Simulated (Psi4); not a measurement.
Input for Psi4:
```
memory 2 GB

molecule mol {
0 2
  H     0.000000    0.000000    0.000000
}

set basis def2-sv(p)
set reference uhf

energy('scf')
print_variables()
```

What does this run give for the <S^2>, number of basis functions, dipole moment, total energy?


```yaml
"<S^2>": 0.750
number_of_basis_functions: 2
dipole_moment: 0.00 D
total_energy: -0.499278 Ha
```

With a single electron in the lowest orbital, this is the ground state in this basis.
